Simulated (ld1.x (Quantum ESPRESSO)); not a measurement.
**Pseudopotential generation for astatine (At): TM, PBE, non-relativistic.**

```json
{"Element": "At (Z = 85)", "Generator": "ld1.x (Quantum ESPRESSO) 7.5", "Type": "norm-conserving Troullier–Martins (Kleinman–Bylander form)", "Functional": "PBE", "Relativity": "non-relativistic", "Frozen core": "[Xe] 4f14 5d10", "Valence charge": "7", "Reference configuration": "6s2 6p5", "Partial waves": "6p (bound): rc 2.25 bohr; 6d channel at 0.05 Ry: rc 2.40 bohr; 6s (bound): rc 1.50 bohr", "Local potential": "the s channel", "Core correction": "Bessel-smoothed model core inside 1.45 bohr"}
```

Problem. Estimate the cutoffs (Ry, on a coarse ladder) from which the occupation-weighted sum of valence levels, in a spherical-Bessel basis at the reference potential, stays within 10 and 1 mRy of its value at 400 Ry.

Solution. 80 Ry and 160 Ry.

Problem. Does the potential have ghost states?

Solution. No extra level below or beside the all-electron valence levels (p, d, s, f tested).

Problem. Which valence shell sets the plane-wave cutoff?

Solution. 6s: its level needs 140 Ry to come within 1 mRy, against 25 Ry for 6p.

Problem. Tests: 6s2 6p4; 6s2 6p3; 6s2 6p2; 6s1 6p6; 6s2 6p4.5; 6s2 6p5.3; 6s1 6p5. Which has the largest error in its energy relative to the reference configuration, and how large is it?

Solution. 6s2 6p2, with -27 meV (all-electron minus pseudo) on +56.42 eV.

Cost: the calculation behind this took 1.9 s of wall time on one thread (processor not recorded).
